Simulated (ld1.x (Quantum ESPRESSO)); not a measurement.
# Ti (Z = 22): TM pseudisation with revPBE, non-relativistic reference atom.

Ti, norm-conserving Troullier–Martins (Kleinman–Bylander form), made with ld1.x (Quantum ESPRESSO) 7.5 (revPBE, non-relativistic). Core [Ar], reference 3d2 4s2 4p0. Waves: 4s (bound): rc 2.55 bohr; 4p (bound, empty): rc 2.60 bohr; 3d (bound): rc 1.35 bohr. Local part: all-electron potential smoothed inside 1.10 bohr (lloc = -1). Core correction: none.

All-electron outer shells of the reference configuration (revPBE, non-relativistic, ld1.x):

```
shell  level (eV)  outermost node (bohr)  outermost maximum (bohr)
   3p      -38.80                   0.37                      0.90
   4s       -4.38                   1.25                      2.96
   3d       -4.37                      –                      0.98
   4p       -1.47                   1.39                      3.80
```

**Question.** Estimate the cutoffs (Ry, on a coarse ladder) from which the occupation-weighted sum of valence levels, in a spherical-Bessel basis at the reference potential, stays within 10 and 1 mRy of its value at 400 Ry.

**Answer.** 90 Ry and 110 Ry.

**Question.** Does the potential have ghost states?

**Answer.** Ghost states, extra bound levels that the all-electron valence spectrum of the same l lacks: s at -142.1 eV, p at -28.1 eV. A true bound ghost makes a file unfit for plane-wave use.

**Question.** Which valence shell sets the plane-wave cutoff?

**Answer.** 3d: its level needs 100 Ry to come within 1 mRy, against 12 Ry for 4s.

Its largest configuration-test error is +392 meV (3d1 4s0 4p0). 1 of 7 tests not solved or not reliable. Not counted: 3d1 4s2 4p1 (solver errors, printed error -2.5 eV).

Timing: the run behind this needed 1.4 s on one thread (processor not recorded).
